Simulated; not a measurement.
Exchange energies: the exact (Fock) value of the Kohn-Sham orbitals and density-functional approximations, in hartree. Species: Cl10+ [He] 2s2 2p3; At2+ [Hg] 6p3. All-electron calculation, non-relativistic Kohn-Sham, exchange-only PBE, spin-polarised, spherical densities, point nucleus. Program: a radial shooting solver on a logarithmic mesh with Libxc functionals. Every spin shell is full or empty, so the densities are truly spherical. Functionals are evaluated on that one density, not self-consistently.

\begin{tabular}{lrr}
functional & Cl10+ & At2+ \\ \hline
exact & -19.4912 & -379.722 \\
LDA & -17.583 & -365.54 \\
PBEsol & -18.652 & -372.94 \\
RPBE & -19.481 & -378.74 \\
PW91 & -19.376 & -379.77 \\
SOGGA & -18.635 & -372.92 \\
B86b & -19.439 & -379.58 \\
G96 & -19.469 & -381.38 \\
EV93 & -19.894 & -377.60 \\
revTPSS & -19.411 & -376.21 \\
r2SCAN & -19.454 & -378.91 \\
Tao-Mo & -19.465 & -376.45 \\
TASK & -18.990 & -372.92 \\
MVS & -19.408 & -379.91 \\
\end{tabular}

Of two timed runs behind this, the shorter took 0.14 s of wall time and the longer 0.44 s, on one thread (processor not recorded).
